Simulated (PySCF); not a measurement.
## Checking a proposed structure

A compound C6H11OPSi gives the data below (simulated from a calculation) and was assigned the structure `COc1c([SiH3])ccp1C`.

13C{1H} NMR (computed): δ 243.2 (C), 149.9 (C), 149.4 (CH), 143.7 (CH2), 124.5 (CH2), 40.8 (CH3).

1H NMR (400 MHz, computed): δ 6.77 (m, 1H), 6.30 (m, 1H), 5.91 (m, 1H), 5.45 (m, 1H), 5.17 (m, 1H), 5.09 (m, 1H), 2.52 (s, 3H), 1.14 (m, 2H).

Theory: geometry: GFN2-xTB, shieldings: GIAO PBE0/pcSseg-1, in PySCF 2.14 (one computed conformer, no solvent, relativity neglected, one averaged value for each set of equivalent atoms).

Chemical shifts δ = σref − σ; 1H and 13C vs TMS, all at this level.

(1) Compare with the shifts computed for the proposed structure, pairing carbons in order of shift.

(2) Which isomer fits?

## Answers

(1) Atom-mapped SMILES (the numbers label the heavy atoms): `[CH3:1][O:2][c:3]1[c:4]([SiH3:5])[cH:6][cH:7][p:8]1[CH3:9]`. Hydrogens are named by the atom that carries them.

| atom | computed for proposal | given list | difference |
| --- | --- | --- | --- |
| C3 | 200.5 | 243.2 | -42.7 |
| C6 | 148.8 | 149.9 | -1.1 |
| C7 | 129.2 | 149.4 | -20.2 |
| C4 | 117.2 | 143.7 | -26.5 |
| C1 | 61.3 | 124.5 | -63.2 |
| C9 | 12.7 | 40.8 | -28.1 |

The rms difference is 35.8 ppm and the largest -63.2 ppm at C1 (methyl carbon bonded to O). The carbon types in order of shift don't match either: C, CH, CH, C, CH3, CH3 for the proposal against C, C, CH, CH2, CH2, CH3 in the data. The proposal doesn't fit.

(2) `C=CC(=C)[Si@H](P)C(C)=O`.

1. δC 243.2: carbonyl carbon.
2. δC 149.9: fully substituted alkene carbon; as expected for a trigonal carbon in a double bond.
3. δC 149.4: alkene CH; as expected for a trigonal carbon in a double bond.
4. δC 143.7, 124.5: terminal =CH2 carbon; an sp2 carbon of a C=C bond.

The shifts were computed for this structure.

Splittings by 31P in the carbon and heteronuclear signals aren't shown, as no couplings were computed. Shifts are as computed. Against solution values, carbons near 30 ppm lie about +3 ppm off and those near 130 ppm about +5 ppm. Of 1309 compounds with measured shifts, 239 miss one by over three times the rms of a fit or turn the order of signals round; such compounds aren't used in these exercises. No couplings were computed; multiplicities are counted from neighbouring protons, with m where these are inequivalent, close in shift, in a saturated or five-membered ring or joined by F or P, and br s for small geminal =CH2 splittings.

Run times: of two timed runs behind this (PBE0/pcSseg-1 NMR shielding; inputs of 20 atoms), the shorter needed 52 s of wall time and the longer 84 s, on one thread of Arm Neoverse N1 or Intel Xeon Platinum 8375C. The hosts were shared with other jobs, which can slow a run.
